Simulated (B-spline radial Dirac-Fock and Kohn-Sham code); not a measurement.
**Pa⁴⁷⁺: eigenvalues, ΔSCF and the reference**

System: protactinium as Pa⁴⁷⁺ in the configuration [Kr] 4d8.

The density-functional columns are spherical, spin-unpolarised Dirac-Kohn-Sham results without Breit or QED terms: −ε is minus the orbital energy of the initial state and ΔSCF the difference of two total energies. The reference in the last column comes from Dirac-Fock ΔSCF + Breit + QED. All numbers are from a radial B-spline solver, in eV; a selection of levels is shown. For the 1s level of heavy atoms much of the gap between ΔSCF and the reference is the Breit and QED part, -709.8 eV here; for other levels the error of the functional can be larger.

```tsv
level	LDA −ε	LDA ΔSCF	Dirac-Fock
K (1s)	114777.9	115566.0	114861.1
L1 (2s)	23167.6	23343.8	23381.0
L2 (2p1/2)	22438.2	22659.7	22580.3
L3 (2p3/2)	18816.6	18996.2	18997.4
M1 (3s)	7454.8	7525.9	7587.7
M2 (3p1/2)	7124.0	7199.6	7231.8
M3 (3p3/2)	6276.5	6344.3	6383.4
N1 (4s)	3291.0	3328.3	3355.8
N2 (4p1/2)	3143.1	3181.0	3192.4
N3 (4p3/2)	2876.3	2911.3	2926.8
N4,5 (4d)	2611.8	2647.6	2644.7
```

Values without a named source are computed, but for edge energies of neutral atoms, which are taken from tables.
